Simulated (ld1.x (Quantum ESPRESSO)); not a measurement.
Po (Z = 84): PAW pseudisation with PBE, non-relativistic reference atom.

polonium, PAW, made with ld1.x (Quantum ESPRESSO) 7.5 (PBE, non-relativistic). Core [Kr] 4d10 4f14, reference 5s2 5p6 5d10 6s2 6p4. Waves: 5s (bound): rcut 1.15, rcutus 1.30 bohr; 6s (bound): rcut 1.15, rcutus 1.30 bohr; 5p (bound): rcut 1.40, rcutus 1.85 bohr; 6p (bound): rcut 1.40, rcutus 1.85 bohr; 5d (bound): rcut 1.15, rcutus 1.55 bohr; 5d channel at -1.15 Ry: rcut 1.15, rcutus 1.55 bohr; 5f channel at 0.5 Ry: rcut 1.50, rcutus 1.85 bohr; 5f channel at 1.25 Ry: rcut 1.50, rcutus 1.85 bohr. Local part: all-electron potential smoothed inside 1.30 bohr (lloc = -1). Core correction: Bessel-smoothed model core inside 1.00 bohr. Augmentation charge: PSQ, inside the norm-conserving radii.

Does the generator finish with these settings?

No. ld1.x (Quantum ESPRESSO) 7.5 stopped with "new_paw_hamiltonian: negative rho": the spherical valence density built from the smooth waves and the augmentation charge turned negative at some radius.

Run time: the run behind this lasted 0.14 s of wall time on one thread (processor not recorded).
